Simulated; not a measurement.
Reaction (formal exchange of groups at the Al–H bond): `[AlH]1[SiH2][S]1` + `Nc1cccc(O)c1` → `[NH2][Al]1[SiH2][S]1` + `Oc1ccccc1`

Computed with an electronic-structure code on PBE0-D4/def2-TZVP structures; ΔE is electronic, products minus reactants. CBS: MP2 limit from def2 TZ/QZ plus the TZ coupled-cluster correction, frozen cores. Functionals use def2-TZVPP. B3LYP here is the variant with VWN-RPA as its local correlation; programs differ in this. HSE06 is defined as in plane-wave codes. One conformer a species, not always the lowest.

Task: Is it downhill or uphill in electronic energy at CCSD(T)/CBS, and by how much? (Estimate.)

Result: Computed: Downhill: ΔE = -31.2 kcal/mol.

Task: What do these levels give: PBE0-D4, B3LYP-D4, BLYP, r2SCANh, HSE06, CCSD/CBS(def2)? (An estimate is asked.)

Result: Computed: PBE0-D4 -27.3, B3LYP-D4 -29.1, BLYP -29.4, r2SCANh -29.0, HSE06 -27.6, CCSD/CBS(def2) -31.6 kcal/mol.

Task: What do rigid-rotor, harmonic-oscillator terms from PBE0-D4/def2-TZVP frequencies (298.15 K, 1 bar) make of the CCSD(T)/CBS value? (An estimate is asked.)

Result: Computed: ΔZPE = +1.5 kcal/mol, ΔH = -29.5 kcal/mol, ΔS = 11 J/(mol·K), ΔG = -30.3 kcal/mol.

Largest T1 diagnostic among the species: 0.015.

At CCSD(T), def2-SVP lies +4.1 kcal/mol from the extrapolated value and def2-TZVPP +0.4 kcal/mol. From PBE to PBE0 (25 % exact exchange), in def2-TZVPP and without D4, ΔE moves by −0.8 kcal/mol. Leaving LDA and LC-ωPBE aside and taking each functional with its dispersion term where it has one, the values, not all of them listed here, spread over 5.1 kcal/mol, from B2PLYP to revPBE-D4. LDA lies +2.9 kcal/mol from PBE without D4.

Wall-clock times of runs on species here (6 to 15 atoms): CCSD(T)/def2-SVP single point (4 runs), 0.8 to 10 s each on 2 threads, plus one NVIDIA H100 GPU for 2 of the runs; PBE0-D4/def2-TZVP vibrational analysis (4 runs), 59 s to 3.2 min each on 2 threads, plus one NVIDIA H100 GPU for 2 of the runs. They ran on various AMD EPYC and Arm Neoverse processors. The hosts and some GPUs were shared with other jobs. The program was a development build.
